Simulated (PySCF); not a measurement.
Isomers of C5H13FOSi2, mass 164.049 u with the commonest isotopes. Computed with PBE0/pcSseg-1 in PySCF (dipole) on a GFN2-xTB geometry, gas phase. One conformer each, none proved a minimum here; rigid rotors.

Question: Order these by rotational constant C, smallest first.
A. `[CH2:1]=[C:2]([F:3])[CH2:4][Si@:5]([CH3:6])([SiH3:7])[O:8][CH3:9]` with C1–C2–C4–Si5 99°, C2–C4–Si5–C6 70°, C4–Si5–O8–C9 179°
B. `[CH3:1][O:2][C@@H:3]([F:4])[SiH2:5][SiH2:6][CH:7]1[CH2:8][CH2:9]1` with C1–O2–C3–F4 67°, O2–C3–Si5–Si6 -49°, C3–Si5–Si6–C7 -63°, Si5–Si6–C7–C8 -151°
C. `[CH3:1][O:2][CH2:3][Si@@H:4]1[CH2:5][SiH2:6][C@H:7]([F:8])[CH2:9]1` with C1–O2–C3–Si4 -179°, O2–C3–Si4–C5 -64°, C3–Si4–C5–Si6 -102°, Si4–C5–Si6–C7 5°, C5–Si6–C7–F8 88°, Si6–C7–C9–Si4 42°
D. `[CH3:1][CH2:2][O:3][SiH2:4][CH2:5]/[C:6]([SiH3:7])=[CH:8]/[F:9]` with C1–C2–O3–Si4 -176°, C2–O3–Si4–C5 -178°, O3–Si4–C5–C6 59°, Si4–C5–C6–Si7 81°
E. `[CH3:1]/[C:2](=[CH:3]\[CH2:4][SiH3:5])[O:6][SiH2:7][CH2:8][F:9]` with C2–C3–C4–Si5 91°, C1–C2–O6–Si7 -10°, C2–O6–Si7–C8 -179°, O6–Si7–C8–F9 180°
F. `[OH:1][SiH2:2]/[C:3](=[CH:4]\[CH2:5][SiH3:6])[CH2:7][CH2:8][F:9]` with H–O1–Si2–C3 51°, O1–Si2–C3–C4 93°, C3–C4–C5–Si6 97°, Si2–C3–C7–C8 88°, C3–C7–C8–F9 -67°

Answer: E (350.9 MHz), F (501.3 MHz), D (527.0 MHz), B (585.3 MHz), C (631.2 MHz), A (647.4 MHz).

Question: Order these by out-of-plane moment Σ m c² = (Ia + Ib − Ic)/2, smallest first.
A. `[OH:1][SiH2:2]/[C:3](=[CH:4]\[CH2:5][SiH3:6])[CH2:7][CH2:8][F:9]` with H–O1–Si2–C3 51°, O1–Si2–C3–C4 93°, C3–C4–C5–Si6 97°, Si2–C3–C7–C8 88°, C3–C7–C8–F9 -67°
B. `[CH2:1]=[C:2]([F:3])[CH2:4][Si@:5]([CH3:6])([SiH3:7])[O:8][CH3:9]` with C1–C2–C4–Si5 99°, C2–C4–Si5–C6 70°, C4–Si5–O8–C9 179°
C. `[CH3:1]/[C:2](=[CH:3]\[CH2:4][SiH3:5])[O:6][SiH2:7][CH2:8][F:9]` with C2–C3–C4–Si5 91°, C1–C2–O6–Si7 -10°, C2–O6–Si7–C8 -179°, O6–Si7–C8–F9 180°
D. `[CH3:1][O:2][CH2:3][Si@@H:4]1[CH2:5][SiH2:6][C@H:7]([F:8])[CH2:9]1` with C1–O2–C3–Si4 -179°, O2–C3–Si4–C5 -64°, C3–Si4–C5–Si6 -102°, Si4–C5–Si6–C7 5°, C5–Si6–C7–F8 88°, Si6–C7–C9–Si4 42°
E. `[CH3:1][O:2][C@@H:3]([F:4])[SiH2:5][SiH2:6][CH:7]1[CH2:8][CH2:9]1` with C1–O2–C3–F4 67°, O2–C3–Si5–Si6 -49°, C3–Si5–Si6–C7 -63°, Si5–Si6–C7–C8 -151°
F. `[CH3:1][CH2:2][O:3][SiH2:4][CH2:5]/[C:6]([SiH3:7])=[CH:8]/[F:9]` with C1–C2–O3–Si4 -176°, C2–O3–Si4–C5 -178°, O3–Si4–C5–C6 59°, Si4–C5–C6–Si7 81°

Answer: C (55.58 u·Å²), A (59.34 u·Å²), F (79.92 u·Å²), B (112.76 u·Å²), D (114.53 u·Å²), E (118.39 u·Å²).

Question: Order these by radius of gyration √(Σ m r²/M), smallest first.
A. `[CH3:1][CH2:2][O:3][SiH2:4][CH2:5]/[C:6]([SiH3:7])=[CH:8]/[F:9]` with C1–C2–O3–Si4 -176°, C2–O3–Si4–C5 -178°, O3–Si4–C5–C6 59°, Si4–C5–C6–Si7 81°
B. `[CH3:1][O:2][C@@H:3]([F:4])[SiH2:5][SiH2:6][CH:7]1[CH2:8][CH2:9]1` with C1–O2–C3–F4 67°, O2–C3–Si5–Si6 -49°, C3–Si5–Si6–C7 -63°, Si5–Si6–C7–C8 -151°
C. `[CH2:1]=[C:2]([F:3])[CH2:4][Si@:5]([CH3:6])([SiH3:7])[O:8][CH3:9]` with C1–C2–C4–Si5 99°, C2–C4–Si5–C6 70°, C4–Si5–O8–C9 179°
D. `[CH3:1][O:2][CH2:3][Si@@H:4]1[CH2:5][SiH2:6][C@H:7]([F:8])[CH2:9]1` with C1–O2–C3–Si4 -179°, O2–C3–Si4–C5 -64°, C3–Si4–C5–Si6 -102°, Si4–C5–Si6–C7 5°, C5–Si6–C7–F8 88°, Si6–C7–C9–Si4 42°
E. `[CH3:1]/[C:2](=[CH:3]\[CH2:4][SiH3:5])[O:6][SiH2:7][CH2:8][F:9]` with C2–C3–C4–Si5 91°, C1–C2–O6–Si7 -10°, C2–O6–Si7–C8 -179°, O6–Si7–C8–F9 180°
F. `[OH:1][SiH2:2]/[C:3](=[CH:4]\[CH2:5][SiH3:6])[CH2:7][CH2:8][F:9]` with H–O1–Si2–C3 51°, O1–Si2–C3–C4 93°, C3–C4–C5–Si6 97°, Si2–C3–C7–C8 88°, C3–C7–C8–F9 -67°

Answer: C (2.334 Å), D (2.362 Å), B (2.446 Å), A (2.517 Å), F (2.551 Å), E (3.020 Å).

```csv
SMILES,point group,Ia (u·Å²),Ib (u·Å²),Ic (u·Å²),κ,μa (D),μb (D),μc (D)
CCO[SiH2]C/C([SiH3])=C/F,C1,347.96,770.94,959.06,-0.72,2.04,0.91,0.44
C/C(=C\C[SiH3])O[SiH2]CF,C1,165.79,1385.68,1440.30,-0.99,1.97,0.79,0.52
COC[Si@@H]1C[SiH2][C@H](F)C1,C1,273.13,756.61,800.68,-0.94,0.07,0.05,0.67
C=C(F)C[Si@](C)([SiH3])OC,C1,338.19,668.00,780.66,-0.74,1.87,0.03,0.14
O[SiH2]/C(=C\C[SiH3])CCF,C1,289.60,837.27,1008.19,-0.84,0.23,3.10,0.08
CO[C@@H](F)[SiH2][SiH2]C1CC1,C1,292.60,807.56,863.39,-0.93,1.08,0.32,0.26
```

Timing: 6 timed runs behind this (PBE0/pcSseg-1 NMR shielding; inputs of 22 atoms) took 43 s to 2 min of wall time each (median 68 s), on one thread of various AMD EPYC, Arm Neoverse and Intel Xeon processors. The hosts were shared, so the times are rough.
